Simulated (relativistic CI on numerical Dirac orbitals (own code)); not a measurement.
## Energy levels of Cn⁹⁸⁺

Method of calculation: Dirac-Coulomb-Breit CI, orbitals from a KLI potential per configuration, model QED (radiative potential, 1s self-energy scaled to tabulated hydrogen-like ionisation energies up to Z = 110 and extrapolated), unscaled Slater integrals (own radial code, finite nucleus).

Configuration list (outside the closed core [Ne]): 3s²3p², 3s²3p3d, 3s3p³, 3s²3d², 3p⁴, 3s3p²3d, 3p²3d², 3s3p3d², 3p³3d, 3s²3d4s, 3s²3p4s, 3s²3d4p, 3s²3p4p, 3s3p3d4s, 3s²3p4d, 3p³4s. Levels of other configurations are missing.

```
No.  Configuration  Term  J   E (eV)   %  Next component (%)        jj configuration (%)
 41            3p⁴    ¹S  0  6799.51  25        24 3s²3d² ³P                3d3/2^2 (38)
 42         3s²3d²    ³F  2  6853.18  32       16 3s3p²3d ³F   3s 3p1/2 3p3/2 3d3/2 (48)
 43         3s²3d²    ³P  0  6897.63  34       32 3s3p²3d ³P                3d3/2^2 (54)
 44        3s²3p3d   ³F°  4  6913.66  99                                3p3/2 3d5/2 (99)
 45        3s²3p3d   ¹D°  2  6932.72  45              42 ³P°            3p3/2 3d5/2 (99)
 46        3s²3p3d   ³D°  3  6963.40  68              29 ¹F°            3p3/2 3d5/2 (99)
 47        3s²3p3d   ¹P°  1  6984.05  61              28 ³P°            3p3/2 3d5/2 (99)
 48        3s3p3d²   ⁵G°  2  7015.73  34              26 ³F°       3s 3p1/2 3d3/2^2 (75)
 49          3p³3d   ³P°  0  7054.25  42      21 3s3p3d² ³P°            3p3/2 3d3/2 (64)
 50        3s3p3d²   ³G°  3  7055.81  22              17 ³F°       3s 3p1/2 3d3/2^2 (74)
 51          3p³3d   ³D°  2  7060.93  18      17 3s3p3d² ⁵G°            3p3/2 3d3/2 (56)
 52          3p³3d   ³D°  1  7069.90  30              22 ³P°            3p3/2 3d3/2 (80)
 53          3p³3d   ³F°  3  7090.75  20              17 ¹F°            3p3/2 3d3/2 (73)
 54        3s3p3d²   ³D°  1  7135.44  31              19 ³P°       3s 3p1/2 3d3/2^2 (98)
 55        3s3p3d²   ³P°  0  7139.10  35              27 ⁵D°       3s 3p1/2 3d3/2^2 (64)
 56        3s3p3d²   ³D°  1  7150.65  23              20 ³P°       3s 3p1/2 3d3/2^2 (82)
 57        3s3p3d²   ³D°  2  7158.38  24              12 ¹D°       3s 3p1/2 3d3/2^2 (81)
 58        3s3p²3d    ⁵D  4  7184.26  45               34 ⁵F   3s 3p1/2 3p3/2 3d5/2 (99)
 59        3s3p²3d    ³P  2  7220.57  33               17 ⁵P   3s 3p1/2 3p3/2 3d5/2 (96)
 60        3s3p²3d    ³G  5  7222.29  65               35 ⁵F  3s 3p1/2 3p3/2 3d5/2 (100)
 61        3s3p²3d    ⁵P  3  7236.45  36               35 ³F   3s 3p1/2 3p3/2 3d5/2 (99)
 62        3s3p²3d    ³D  3  7253.52  60               12 ³F   3s 3p1/2 3p3/2 3d5/2 (95)
 63        3s3p²3d    ³P  1  7260.93  31               30 ³D  3s 3p1/2 3p3/2 3d5/2 (100)
 64        3s3p²3d    ³F  4  7262.28  43               31 ¹G   3s 3p1/2 3p3/2 3d5/2 (95)
 65        3s3p²3d    ¹D  2  7269.26  34               22 ³P   3s 3p1/2 3p3/2 3d5/2 (98)
 66        3s3p²3d    ³D  3  7277.01  35        18 3s²3d² ³F   3s 3p1/2 3p3/2 3d5/2 (81)
 67        3s3p²3d    ³F  4  7279.70  53               19 ³G   3s 3p1/2 3p3/2 3d5/2 (83)
 68        3s3p²3d    ³P  1  7284.61  26               26 ³D   3s 3p1/2 3p3/2 3d5/2 (81)
 69        3s3p²3d    ³P  2  7304.75  21               17 ³D   3s 3p1/2 3p3/2 3d5/2 (70)
 70        3s3p²3d    ¹F  3  7308.43  29               29 ³F   3s 3p1/2 3p3/2 3d5/2 (82)
```

Energies count from the lowest computed level; ° marks odd parity. Filled j subshells are mostly left out of the jj labels.

The mean weight of the leading LS term, summed over parents, in these 30 levels is 39 %, and that of the leading jj configuration (from the same eigenvectors) 82 %, so jj coupling describes them better and the LS labels are nominal.

At this charge energies of transitions that change n are usually good to better than 1 %, and those within a shell (Δn = 0) to a few per cent.

LS names give the leading component of a level, which can be under half, so a name can repeat, a term be missing and a line seem to break the LS rules.

The calculation behind this took 0.6 s of wall time on one thread (processor not recorded).
